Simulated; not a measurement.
`[NH2][Al]([OH])[CH2][SiH3]`, charge 0, multiplicity 1.

Question: Give a relaxed structure at PBE0-D4/def2-TZVP. (Best estimate.)

Answer: The calculation gave: 
Z-matrix (Å, degrees):
```
C
Si 1 1.861
Al 1 1.941 2 114.2
H 1 1.097 2 108.1 3 -121.3
H 1 1.095 2 109.7 3 122.2
H 2 1.490 1 113.1 3 -178.5
H 2 1.490 1 110.7 3 -57.6
H 2 1.491 1 110.2 3 61.1
O 3 1.698 1 118.1 2 128.6
N 3 1.767 1 120.3 2 -51.0
H 9 0.955 3 124.8 1 -178.1
H 10 1.006 3 126.6 1 -179.3
H 10 1.007 3 123.4 1 2.1
```
This is one stationary point; other conformers may exist.

Wall-clock time of a run on this molecule: PBE0-D4/def2-TZVP vibrational analysis, 3.4 min. It ran on 4 threads of Arm Neoverse V1. Shared host; development build.
